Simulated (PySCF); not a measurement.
The aim was a calculation of CH$_{4}$ClFOSi, singlet, at a GFN2-xTB geometry with CASSCF(6,8)/STO-3G run with PySCF.

PySCF was given this input:
```python
from pyscf import gto, scf, mcscf
import numpy

mol = gto.M(
    atom='''
Si    0.12559811    0.18220390    0.47175699
F     0.05311132    1.74539152    0.08662478
Cl    1.74810392   -0.62734793   -0.31760481
O    -1.08753614   -0.58202506   -0.24898703
C    -2.47312405   -0.36338892   -0.21342974
H     0.08888454    0.18809852    1.91762591
H    -2.70483510    0.68792248   -0.38988432
H    -2.87653535   -0.66037598    0.75621067
H    -2.92262276   -0.97357466   -0.99641679
''',
    basis='sto-3g',
    verbose=4,
)

mf = scf.RHF(mol)
mf.kernel()
mc = mcscf.CASSCF(mf, 38, 6)
mc.fix_spin_(ss=0.0)
mc.kernel()
occ = numpy.linalg.eigvalsh(mc.fcisolver.make_rdm1(mc.ci, mc.ncas, mc.nelecas))[::-1]
ss = mc.fcisolver.spin_square(mc.ci, mc.ncas, mc.nelecas)[0]
print('natural occupations', occ.round(4), ' <S^2>', round(ss, 4))
```

The log (banner, timings and long lists left out):

```

******** <class 'pyscf.scf.hf.RHF'> ********
method = RHF
initial guess = minao
damping factor = 0
level_shift factor = 0
DIIS = <class 'pyscf.scf.diis.CDIIS'>
diis_start_cycle = 1
diis_space = 8
diis_damp = 0
SCF conv_tol = 1e-09
SCF conv_tol_grad = None
SCF max_cycles = 50
direct_scf = True
direct_scf_tol = 1e-13
Set gradient conv threshold to 3.16228e-05
Initial guess from minao.
init E= -952.050659587817
  HOMO = -0.383969169606787  LUMO = 0.166605051635208  gap/eV = 14.98189
cycle= 1 E= -951.762555137211  delta_E= 0.288  |g|= 0.533  |ddm|= 3.53
  HOMO = -0.278253869335874  LUMO = 0.332135933491253  gap/eV = 16.60955
cycle= 2 E= -951.87776561144  delta_E= -0.115  |g|= 0.129  |ddm|= 1.02
  HOMO = -0.362322650640863  LUMO = 0.359605364085232  gap/eV = 19.64466
cycle= 3 E= -951.883780841302  delta_E= -0.00602  |g|= 0.0314  |ddm|= 0.207
  HOMO = -0.353035861332437  LUMO = 0.36214794255583  gap/eV = 19.46114
cycle= 4 E= -951.884419484038  delta_E= -0.000639  |g|= 0.00721  |ddm|= 0.0791
  HOMO = -0.356977440518833  LUMO = 0.360325261091024  gap/eV = 19.51880
cycle= 5 E= -951.884455870756  delta_E= -3.64e-05  |g|= 0.00155  |ddm|= 0.0205
  HOMO = -0.356774621355046  LUMO = 0.360373011706668  gap/eV = 19.51458
cycle= 6 E= -951.884457684766  delta_E= -1.81e-06  |g|= 0.000212  |ddm|= 0.00497
  HOMO = -0.356779092956328  LUMO = 0.360385607135466  gap/eV = 19.51505
cycle= 7 E= -951.884457719475  delta_E= -3.47e-08  |g|= 4.52e-05  |ddm|= 0.000671
  HOMO = -0.356776569807786  LUMO = 0.360385774059956  gap/eV = 19.51498
cycle= 8 E= -951.884457721111  delta_E= -1.64e-09  |g|= 7.83e-06  |ddm|= 0.000153
  HOMO = -0.356775917089843  LUMO = 0.3603865619694  gap/eV = 19.51499
cycle= 9 E= -951.884457721162  delta_E= -5.14e-11  |g|= 1.92e-06  |ddm|= 2.69e-05
  HOMO = -0.356776165940254  LUMO = 0.360386515512578  gap/eV = 19.51499
Extra cycle  E= -951.884457721169  delta_E= -6.82e-12  |g|= 8.6e-07  |ddm|= 4.7e-06
converged SCF energy = -951.884457721169
Traceback (most recent call last):
  File "input.py", line 24, in <module>
  File "site-packages/pyscf/mcscf/mc1step.py", line 870, in kernel
  File "site-packages/pyscf/mcscf/casci.py", line 878, in check_sanity
AssertionError
```

Question: What went wrong, and how is it mended?

Answer: The active space reaches past the basis. The run stops with an error: `AssertionError`. Mend: 8 orbitals.
```diff
 mf.kernel()
-mc = mcscf.CASSCF(mf, 38, 6)
+mc = mcscf.CASSCF(mf, 8, 6)
 mc.fix_spin_(ss=0.0)
```
The mended run converges to -951.93837 Eh.
